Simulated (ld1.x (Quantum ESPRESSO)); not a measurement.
Logarithmic derivatives: magnesium (Mg), PAW

magnesium (Mg), PAW, made with ld1.x (Quantum ESPRESSO) 7.5 (PBE, scalar-relativistic). Core [He], reference 2s2 2p6 3s2 3p0. Waves: 2s (bound): rcut 0.95, rcutus 1.20 bohr; 3s (bound): rcut 0.95, rcutus 1.20 bohr; 2p (bound): rcut 1.05, rcutus 1.15 bohr; 3p (bound, empty): rcut 1.05, rcutus 1.15 bohr. Local part: all-electron potential smoothed inside 1.05 bohr (lloc = -1). Core correction: Bessel-smoothed model core, default radius (core density twice the valence density). Augmentation charge: BESSEL, radius 0.90 bohr.

The phase is arctan(r·u′/u) with u = r·R(r), unwrapped; energies in Ry, scanned from -8 to 5 Ry. A pole is an energy at which the radial function vanishes at the test radius. The pseudo phase is shifted by a multiple of π to meet the all-electron one at the reference energy, and phase errors are pseudo minus all-electron; the curves can meet again beyond the range given. Levels narrower than the energy grid can be missing from the lists of poles.

For each channel, where are the poles, and over which energies does the pseudopotential scatter like the atom?

```
channel  radius (bohr)  reference energy (Ry)  poles, all-electron  poles, pseudo  unbroken range about the reference energy with phases within 0.05 rad  phase error 1 Ry above the reference energy (rad)
      s           1.29                  -0.35                -4.91   -5.53, -5.00                                                            -5.4 to 3.6                                             -0.001
      p           1.29                  -0.10                -2.49          -2.49                                                        the whole range                                             -0.000
```

The ghost test of this file was not conclusive. Its overlap operator is not positive definite in a basis up to 400 Ry (lowest eigenvalue s -1.01), so the file is unfit for use: the generalised eigenproblem breaks down once the basis is large enough, and its test numbers describe a broken file.

Phases in the p channel:

```json
{"E (Ry)": "-8.00", "all-electron": "1.245", "pseudo": "1.245"}
{"E (Ry)": "-7.52", "all-electron": "1.226", "pseudo": "1.226"}
{"E (Ry)": "-7.04", "all-electron": "1.203", "pseudo": "1.202"}
{"E (Ry)": "-6.56", "all-electron": "1.172", "pseudo": "1.172"}
{"E (Ry)": "-6.08", "all-electron": "1.131", "pseudo": "1.131"}
{"E (Ry)": "-5.60", "all-electron": "1.071", "pseudo": "1.070"}
{"E (Ry)": "-5.12", "all-electron": "0.971", "pseudo": "0.970"}
{"E (Ry)": "-4.64", "all-electron": "0.772", "pseudo": "0.772"}
{"E (Ry)": "-4.16", "all-electron": "0.262", "pseudo": "0.261"}
{"E (Ry)": "-3.68", "all-electron": "-0.743", "pseudo": "-0.743"}
{"E (Ry)": "-3.20", "all-electron": "-1.296", "pseudo": "-1.296"}
{"E (Ry)": "-2.72", "all-electron": "-1.510", "pseudo": "-1.510"}
{"E (Ry)": "-2.24", "all-electron": "-1.620", "pseudo": "-1.620"}
{"E (Ry)": "-1.76", "all-electron": "-1.689", "pseudo": "-1.689"}
{"E (Ry)": "-1.28", "all-electron": "-1.740", "pseudo": "-1.740"}
{"E (Ry)": "-0.80", "all-electron": "-1.782", "pseudo": "-1.782"}
{"E (Ry)": "-0.32", "all-electron": "-1.819", "pseudo": "-1.819"}
{"E (Ry)": "0.16", "all-electron": "-1.855", "pseudo": "-1.855"}
{"E (Ry)": "0.64", "all-electron": "-1.892", "pseudo": "-1.892"}
{"E (Ry)": "1.12", "all-electron": "-1.930", "pseudo": "-1.930"}
{"E (Ry)": "1.60", "all-electron": "-1.973", "pseudo": "-1.973"}
{"E (Ry)": "2.08", "all-electron": "-2.022", "pseudo": "-2.022"}
{"E (Ry)": "2.56", "all-electron": "-2.080", "pseudo": "-2.081"}
{"E (Ry)": "3.04", "all-electron": "-2.152", "pseudo": "-2.152"}
{"E (Ry)": "3.52", "all-electron": "-2.241", "pseudo": "-2.243"}
{"E (Ry)": "4.00", "all-electron": "-2.358", "pseudo": "-2.360"}
{"E (Ry)": "4.48", "all-electron": "-2.512", "pseudo": "-2.517"}
{"E (Ry)": "4.96", "all-electron": "-2.716", "pseudo": "-2.723"}
```

Time and hardware: the calculation behind this took 1.5 s of wall time on one thread (processor not recorded).
